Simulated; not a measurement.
Tuning the range parameter of LC-ωPBE so that −HOMO meets the ionisation energy; basis def2-SVP. System: Ti(OH)(NMe2)3 (C6H19N3OTi). The state is a singlet with charge 0. Geometry: PBE-D4/def2-SVP. The ionised state is a doublet.

Geometry of the singlet:

Cartesian coordinates in Å:
```
Ti -0.297 -0.123 -0.663
O -1.100 -0.399 -2.288
H -2.031 -0.519 -2.538
N 0.487 1.617 -0.537
C 1.011 2.238 -1.735
C 0.609 2.431 0.649
H 0.522 3.222 -1.948
H 0.841 1.589 -2.619
H 2.110 2.434 -1.663
H 0.158 1.915 1.520
H 1.677 2.652 0.901
H 0.102 3.423 0.536
N 1.061 -1.417 -0.324
C 0.882 -2.760 -0.835
C 2.325 -1.202 0.339
H 1.705 -3.057 -1.532
H -0.071 -2.837 -1.400
H 0.858 -3.523 -0.018
H 2.414 -0.149 0.672
H 2.442 -1.857 1.238
H 3.194 -1.423 -0.330
N -1.498 -0.274 0.808
C -2.653 0.594 0.724
C -1.459 -1.103 1.987
H -3.616 0.024 0.709
H -2.617 1.206 -0.205
H -2.710 1.308 1.583
H -0.554 -1.741 1.975
H -1.439 -0.495 2.927
H -2.354 -1.772 2.065
```

```csv
ω (1/bohr),HOMO (eV),LUMO (eV),vertical IE (eV),HOMO + IE (eV)
0.1,-5.91,0.09,6.85,0.93
0.15,-6.51,0.62,6.98,0.47
0.2,-7.00,1.02,7.14,0.13
0.3,-7.78,1.53,7.42,-0.36
```

Q: Where does the tuning condition hold?

A: Near ω = 0.23 bohr⁻¹, by linear interpolation.

Timing: 8 timed runs behind this (inputs of 30 atoms) took 4.8 to 14 s of wall time each (median 7.5 s), on one NVIDIA H100 GPU, with 2 threads of AMD EPYC 7R13. Launch command: `dft run in.yaml --threads 2 --pin off --events-out ev --progress --plain --max-ram 22528MiB --backend cuda --devices 0, --max-vram 18GiB`. The hosts and some GPUs were shared with other jobs. The program was a development build.
